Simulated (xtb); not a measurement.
Species: C3H3Cl, SMILES `C=C[C]Cl` (charge 0, multiplicity 1).

**Question.** Give a relaxed geometry from xtb 6.7.1 with GFN2-xTB.

**Answer.** One answer among several that fit: the end point of this relaxation (other conformers can exist; outside a Z-matrix the atoms follow the SMILES, hydrogens last).
Z-matrix (Å, degrees):
```
C
C 1 1.3446
H 2 1.0767 1 121.98
H 2 1.0780 3 116.78 1 174.16
H 1 1.0834 2 119.77 3 -0.41
C 1 1.4171 5 114.70 2 -163.24
Cl 6 1.6653 1 117.40 5 -148.70
```
